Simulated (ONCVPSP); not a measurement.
## Building the ONCV potential for osmium (Os) (LDA (Perdew-Zunger), scalar-relativistic).

ONCVPSP 4.0.1 input, shortened (lines: element, Z, core and valence counts, functional; n l f; lmax; l rc ep ncon nbas qcut; lloc lpopt rc5 dvloc0; l nproj debl; icmod fcfact rcfact), LDA (Perdew-Zunger), scalar-relativistic:

```
  Os 76.00   10    4        3      upf
    1    0    2.00
    2    0    2.00
    2    1    6.00
    3    0    2.00
    3    1    6.00
    3    2   10.00
    4    0    2.00
    4    1    6.00
    4    2   10.00
    4    3   14.00
    5    0    2.00
    5    1    6.00
    5    2    6.00
    6    0    2.00
    2
    0    1.50    0.00    3    8   10.10
    1    1.30    0.00    4    7    6.70
    2    2.20    0.00    5    9    7.00
    4    3    0.80    4.00
    0    2    1.30
    1    2    1.00
    2    2    3.80
    3    2.50    1.10
```

All-electron outer shells of the reference configuration (LDA (Perdew-Zunger), scalar-relativistic, ld1.x):

```tsv
shell	level (eV)	outermost node (bohr)	outermost maximum (bohr)
5s	-91.84	0.51	0.91
4f	-52.30	–	0.40
5p	-51.05	0.55	1.03
5d	-6.46	0.60	1.36
6s	-6.39	1.20	2.48
```

Q: Does the generator finish with these settings?

A: No. ONCVPSP 4.0.1 stopped with "ERROR pspot: first pseudo wave function has node, program will stop": the optimised pseudo-wave of the first projector has a node, so the radial equation cannot be inverted for a potential. It happened in the s channel.

Timing: the ONCVPSP run behind this lasted 0.19 s of wall time on one thread (processor not recorded).
